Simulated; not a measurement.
All-electron atom: Tc I in [Kr] 4d5 5s2 (the NIST ground configuration).

Calculated with a radial shooting solver on a logarithmic mesh with Libxc functionals: Dirac Kohn-Sham, PBE, spin-unpolarised, spherical densities, point nucleus; open shells fill j = l - 1/2 first.

Energy parts (eV):
total: -116635.943
kinetic: 121159.497
electron-nucleus: -281855.350
Hartree: 47555.620
exchange-correlation: -3495.710

Orbitals (lengths in bohr, moments of r in powers of bohr):
orbital  occ.  eigenvalue (eV)      <r>  small-component weight
1s1/2       2        -20858.07  0.03428                2.46e-02
2s1/2       2        -2975.068   0.1492                5.07e-03
2p1/2       2        -2743.281   0.1271                5.08e-03
2p3/2       4        -2625.028   0.1318                4.91e-03
3s1/2       2        -518.1322   0.4152                1.37e-03
3p1/2       2        -429.0719   0.4090                1.31e-03
3p3/2       4        -409.2978   0.4196                1.27e-03
3d3/2       4        -251.8034   0.3970                1.15e-03
3d5/2       6        -248.0027   0.4005                1.14e-03
4s1/2       2         -73.2222    1.058                3.19e-04
4p1/2       2         -47.2311    1.152                2.70e-04
4p3/2       4         -44.2868    1.183                2.59e-04
4d3/2       4          -6.7632    1.714                1.36e-04
4d5/2       1          -6.4786    1.737                1.33e-04
5s1/2       2          -5.0271    3.305                3.52e-05
5p1/2       0          -1.4853    4.672                1.69e-05
5p3/2       0          -1.3538    4.839                1.57e-05

The highest occupied level is 5s1/2 at -5.027 eV. The density falls to 0.001 e/bohr^3 at r = 4.75 bohr. For comparison, the ionisation energy in NIST's Atomic Spectra Database is 7.119 eV (measured). In exact Kohn-Sham theory the highest level is minus the ionisation energy, but local and semilocal functionals leave it too shallow, through self-interaction and a potential that decays too fast; potentials with the right tail come closer. Summed over all electrons, <r^2> = 59.03 bohr^2, which gives a Langevin (diamagnetic) susceptibility term of -46.8 x 10^-6 cm^3/mol.

Beside tabulated values, note that spin-unpolarised runs miss the spin-polarisation part of the exchange energy of open shells.

The run behind this took 0.17 s of wall time on one thread (processor not recorded).
